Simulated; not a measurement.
`FB1CN1` + HBr → `BrB1CN1` + H–F at 298.15 K and 1 bar (ligand exchange at a B–F bond).

Calculated with an electronic-structure code (gas phase, PBE0-D4/def2-TZVP geometries, no zero-point term in ΔE). CCSD(T)/CBS adds triple-zeta CCSD(T) − MP2 to the extrapolated MP2 energy (def2 sets, frozen cores). This one scheme is used for every species. For Br outer-core shells are correlated without core-valence functions, which leaves a few kJ/mol of doubt a bond. Scalar relativity is left out up to krypton.

| species | CCSD(T)/CBS energy (Eh) | H − E (kJ/mol) | S (J/(mol·K)) |
| --- | --- | --- | --- |
| `FB1CN1` | -219.17153 | 140.5 | 282.3 |
| HBr | -2573.91920 | 24.6 | 198.6 |
| `BrB1CN1` | -2692.68185 | 136.8 | 303.7 |
| H–F | -100.39570 | 33.5 | 173.6 |

H − E and S are ideal-gas, rigid-rotor, harmonic terms from PBE0-D4/def2-TZVP. 1 Eh = 2625.50 kJ/mol, R = 8.31446 J/(mol·K).

Problem. By hand: ΔE, ΔH, ΔS and ΔG.

Solution. ΔE = (-2692.68185) + (-100.39570) − (-219.17153) − (-2573.91920) = 0.01318 Eh = 34.6 kJ/mol. Δ(H − E) = 136.8 + 33.5 − 140.5 − 24.6 = 5.2, so ΔH = 39.8 kJ/mol. ΔS = 303.7 + 173.6 − 282.3 − 198.6 = -3.6 J/(mol·K). ΔG = 39.8 − 298.15 × (-3.6)/1000 = 40.9 kJ/mol.

Problem. By hand: the equilibrium constant, and the temperature at which ΔG would vanish if ΔH and ΔS stayed fixed.

Solution. log₁₀ K = −ΔG/(RT ln 10) = -7.2. ΔH and −TΔS have one sign here, so there is no such temperature.

The number of gas molecules stays the same, so ΔS is small and ΔH decides. A doubt of 5 kJ/mol in ΔE shifts log₁₀ K by 0.9 here. These are equilibria of isolated gas molecules and say nothing of rates. Largest T1 diagnostic: 0.012 (customary marks: 0.02 for closed shells, 0.045 for open ones).

ΔS is within the doubt of such terms, so its sign, and with it that verdict, could turn.

Wall-clock times of runs on species here (2 to 7 atoms): PBE0-D4/def2-TZVP relaxation (4 runs), 0.76 to 22 s each; PBE0-D4/def2-TZVP vibrational analysis (4 runs), 1.2 s to 1.7 min each. They ran on 2 threads of AMD EPYC 7R13 or Arm Neoverse V2 (where recorded). Some hosts were shared, so the times are rough. The program was a development build.
